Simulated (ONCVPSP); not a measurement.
## Transferability test, ONCV potential for americium

ONCVPSP 4.0.1 input, shortened (lines: element, Z, core and valence counts, functional; n l f; lmax; l rc ep ncon nbas qcut; lloc lpopt rc5 dvloc0; l nproj debl; icmod fcfact rcfact), PBE, scalar-relativistic:

```
  Am 95.00   13    5        4      upf
    1    0    2.00
    2    0    2.00
    2    1    6.00
    3    0    2.00
    3    1    6.00
    3    2   10.00
    4    0    2.00
    4    1    6.00
    4    2   10.00
    4    3   14.00
    5    0    2.00
    5    1    6.00
    5    2   10.00
    5    3    7.00
    6    0    2.00
    6    1    6.00
    7    0    1.50
    7    1    0.50
    3
    0    2.10    0.00    3    6    6.90
    1    2.70    0.00    4    7    5.70
    2    2.35    0.05    3    6    3.40
    3    1.65    0.00    5   10   10.90
    4    4    1.05    0.00
    0    2    1.10
    1    2    2.50
    2    2    2.80
    3    2    2.90
    3    3.75    1.70
```

Energies are relative to the spin-unpolarised reference configuration 5f7 6s2 6p6 7s1.5 7p0.5; without spin polarisation the order of configurations can differ from experiment.

| valence configuration | charge | ΔE all-electron (eV) | error AE − PS (meV) |
| --- | --- | --- | --- |
| 5f7 6s2 6p6 7s2 7p0 | 0 | -1.500 | +0.5 |
| 5f7 6s2 6p6 7s0 7p0 | +2 | 16.768 | -22 |
| 5f7 6s2 6p6 7s0 7p2 | 0 | 4.866 | -11 |

Question: What are ΔE and the potential's error for 5f7 6s2 6p6 7s1 7p0?

Answer: ΔE = 4.893 eV all-electron; the error (AE − PS) is -4.1 meV.

Note: ghosts flagged at negative energy: s at -155.7 eV; GHOST(+) flagged for p at 2.92 eV, d at 122.4 eV. A true bound ghost makes a file unfit for plane-wave use.

Timing: the ONCVPSP run behind this took 5.6 s of wall time on one thread (processor not recorded).
